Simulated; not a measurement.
CH$_{6}$InNTe, SMILES `[CH3][In]([NH2])[TeH]`, relaxed with RKS PBE0-D4/def2-TZVP from a GFN2-xTB geometry. The force threshold is 0.005 eV/Å; the program also tests the step.

The species carries charge 0 and has multiplicity 1. In, Te takes the def2 core potential.

Start:

```xyz
10

C    -0.017   -0.626    1.653
In    0.094    0.241   -0.400
N    -1.236   -0.402   -1.820
Te    1.542    2.385   -1.185
H     0.279    0.123    2.385
H    -1.042   -0.938    1.838
H     0.644   -1.488    1.732
H    -0.944   -0.341   -2.790
H    -1.614   -1.333   -1.687
H     2.294    2.378    0.274
```

Q: How much energy does the relaxation release, and in how many steps? (An estimate is asked.)

A: the program gave: 1.55 kcal/mol, in 32 steps, 1 of them rejected.

Q: Which bonds change most? (An estimate is asked.)

A: Computed: C1–In2 from 2.231 to 2.142 Å; In2–N3 from 2.049 to 2.017 Å; Te4–H10 from 1.642 to 1.658 Å; N3–H8 from 1.015 to 1.008 Å.

Q: Give the relaxed structure. (An estimate is asked.)

A: The calculation gave: 
```xyz
10

C    -0.010   -0.585    1.623
In    0.044    0.193   -0.372
N    -1.247   -0.406   -1.802
Te    1.683    2.181   -1.187
H    -0.169    0.232    2.328
H    -0.814   -1.313    1.725
H     0.943   -1.064    1.853
H    -1.072   -0.196   -2.772
H    -1.717   -1.294   -1.720
H     2.359    2.252    0.324
```

Wall times of runs on this molecule (10 atoms): PBE0-D4/def2-TZVP relaxation, 85 s; PBE0-D4/def2-TZVP vibrational analysis, 2.3 min. They ran on one NVIDIA H100 GPU, with 2 threads of AMD EPYC 7R13. The hosts and some GPUs were shared, so the times are rough. The program was a development build.
